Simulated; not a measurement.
The seaborgium ion Sg2+, configuration [Rn] 5f14 6d3 7s1 (the NIST ground configuration).

Method: scalar-relativistic Kohn-Sham, BLYP, spin-polarised, spherical densities, finite nucleus; open shells are filled with parallel spins first (spin-orbit coupling, left out, can overturn this in heavy ions); Fermi nuclear charge, rms radius 5.97 fm (estimated from 0.836 A^(1/3) + 0.57 fm); computed with a radial shooting solver on a logarithmic mesh with Libxc functionals.

Energy parts (eV):
| part | energy |
|---|---|
| total | -1100837.93 |
| kinetic | 1394632.31 |
| electron-nucleus | -2876143.00 |
| Hartree | 397412.19 |
| exchange-correlation | -16739.43 |

Orbitals (lengths in bohr, moments of r in powers of bohr):
orbital,occ.,eigenvalue (eV),<r^2>
1s up,1,-165730.6,0.0001702
1s down,1,-165730.6,0.0001702
2s up,1,-32865.39,0.002492
2s down,1,-32865.31,0.002492
2p up,3,-25623.08,0.002455
2p down,3,-25623.01,0.002455
3s up,1,-8676.589,0.01609
3s down,1,-8676.562,0.01609
3p up,3,-6726.422,0.01853
3p down,3,-6726.394,0.01853
3d up,5,-5398.176,0.01569
3d down,5,-5398.124,0.01569
4s up,1,-2405.998,0.07228
4s down,1,-2405.931,0.07228
4p up,3,-1773.230,0.08873
4p down,3,-1773.167,0.08873
4d up,5,-1267.119,0.09570
4d down,5,-1267.046,0.09569
4f up,7,-775.6617,0.08820
4f down,7,-775.5926,0.08819
5s up,1,-596.7603,0.2860
5s down,1,-596.6061,0.2860
5p up,3,-389.8512,0.3766
5p down,3,-389.7142,0.3766
5d up,5,-211.0568,0.4966
5d down,5,-210.9130,0.4961
5f up,7,-47.6258,0.8862
5f down,7,-47.2403,0.8723
6s up,1,-108.6905,1.306
6s down,1,-107.9716,1.294
6p up,3,-58.5983,2.101
6p down,3,-57.2157,2.068
6d up,3,-20.8381,4.861
6d down,0,-18.8386,4.975
7s up,1,-22.4869,7.744
7s down,0,-20.6263,8.093

The highest occupied level is 6d up at -20.838 eV. The spin density at the nucleus is 908.6 e/bohr^3 (1s 2.4, 2s -3.4, 3s 1.9, 4s 2.5, 5s 1.1, 6s -79.5, 7s 983.5). For comparison, the ionisation energy in NIST's Atomic Spectra Database is 25.8 eV (semi-empirical). In exact Kohn-Sham theory the highest level is minus the ionisation energy, but local and semilocal functionals leave it too shallow, through self-interaction and a potential that decays too fast; potentials with the right tail come closer. The density falls to 0.001 e/bohr^3 at r = 4.06 bohr. Summed over all electrons, <r^2> = 60.73 bohr^2, which gives a Langevin (diamagnetic) susceptibility term of -48.1 x 10^-6 cm^3/mol. The electron density at the nucleus is 2.342e+07 e/bohr^3 (large components only). Spin moment in Bohr magnetons: 4.

Run time: the run behind this took 0.54 s of wall time on one thread (processor not recorded).
